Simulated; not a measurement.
Species: C2H8Sn, SMILES `C[CH2][SnH3]` (charge 0, multiplicity 1).

Question: Give a relaxed geometry from the program with B3LYP-D3(BJ)/def2-SVP.

Answer: One answer among several that fit: the end point of this relaxation (other conformers can exist; outside a Z-matrix the atoms follow the SMILES, hydrogens last).
Cartesian coordinates (Å) in one orientation:
```xyz
11

C     -1.441     0.381     0.333
C     -0.456    -0.589    -0.320
Sn     1.629     0.015    -0.109
H     -2.484     0.043     0.207
H     -1.260     0.482     1.416
H     -1.372     1.391    -0.105
H     -0.651    -0.690    -1.400
H     -0.542    -1.598     0.114
H      1.844     1.597    -0.760
H      2.672    -1.078    -0.937
H      2.062     0.046     1.560
```
